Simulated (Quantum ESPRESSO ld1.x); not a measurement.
Th+, configuration [Rn] 6d1 7s2. All-electron calculation, Dirac Kohn-Sham, revPBE, spin-unpolarised, spherical densities, point nucleus; open shells fill j = l - 1/2 first. Program: ld1.x of Quantum ESPRESSO 7.5.

Radial electron density D(r) = 4 pi r^2 rho(r):

r (bohr)  D(r) (e/bohr)
0.001049          22.05
0.001231          27.15
0.001433          32.91
0.001682          40.03
0.001974          48.32
0.002316          57.79
0.002696          67.82
0.003164          79.31
0.003713          91.41
0.004358          103.6
0.005073          114.6
0.005953          124.8
0.006986          132.6
0.008198          137.1
0.009544          138.0
0.0112            135.3
0.01314           130.1
0.01542           124.4
0.01796           121.3
0.02107           123.0
0.02473           131.4
0.02902           145.5
0.03378           160.4
0.03964           171.4
0.04652           172.3
0.0546            162.2
0.06356           148.3
0.07459           139.5
0.08753           144.1
0.1027            158.5
0.1196            167.3
0.1403            157.8
0.1647            131.1
0.1932            106.6
0.225             101.7
0.264             112.8
0.3098            118.8
0.3636            104.2
0.4232            77.15
0.4967            52.41
0.5829            40.54
0.684             36.30
0.7963            31.51
0.9344            23.75
1.097             16.37
1.287             11.71
1.498             9.188
1.758             7.041
2.063             4.908
2.421             3.145
2.818             2.064
3.307             1.399
3.881            0.9355
4.555            0.5411
5.303            0.2615
6.223           0.09525
7.302           0.02587
8.569          0.004872
9.976         0.0006707

D(r) has 4 maxima, at r = 0.00917, 0.0436, 0.121, 0.302 bohr, and minima at 0.0187, 0.0770, 0.216 bohr, inside which lie 2.07, 10.97, 30.16 electrons.

Run time: the calculation behind this needed 3 s (wall time) on one thread (processor not recorded).
